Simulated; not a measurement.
The numbers below are computed, except where a source is named.
All-electron atom: the mercury ion Hg3+ in [Kr] 4d10 4f14 5s1.75 5p6 5d9 6s0.25 (fractional occupations, a model configuration). Level of theory: scalar-relativistic Kohn-Sham, PBEsol, spin-polarised, spherical densities, point nucleus; open shells are filled with parallel spins first (spin-orbit coupling, left out, can overturn this in heavy ions) (a radial shooting solver on a logarithmic mesh with Libxc functionals).

Local quantities along the radius. ELF = 1/(1 + alpha^2) is the electron localisation function; alpha = (tau - tau_W)/tau_unif compares the Pauli kinetic energy density with that of the uniform gas (summed over spins). tau is taken from the large components.

r (bohr),ELF,alpha
0.0008526,1.000,0.02173
0.001156,0.999,0.02346
0.001554,0.999,0.02613
0.002106,0.999,0.03049
0.002854,0.999,0.03762
0.003867,0.998,0.04988
0.005199,0.995,0.07172
0.007047,0.987,0.1167
0.00955,0.955,0.2174
0.01294,0.825,0.4600
0.01754,0.513,0.9743
0.02358,0.333,1.414
0.03196,0.473,1.055
0.04332,0.710,0.6386
0.05871,0.696,0.6605
0.07893,0.414,1.190
0.107,0.426,1.160
0.145,0.702,0.6511
0.1965,0.539,0.9243
0.2663,0.303,1.518
0.358,0.670,0.7021
0.4852,0.646,0.7407
0.6576,0.323,1.449
0.8912,0.518,0.9651
1.198,0.657,0.7226
1.624,0.453,1.098
2.201,0.182,2.118
2.983,0.037,5.069
4.042,0.003,17.48
5.435,0.000,96.95

On this mesh the ELF has minima near r = 0.024, 0.092, 0.27, 0.66 bohr, which separate the shells, and maxima near 0.050 (0.74), 0.14 (0.70), 0.42 (0.72), 1.2 (0.66).

The calculation behind this took 0.35 s of wall time on one thread (processor not recorded).
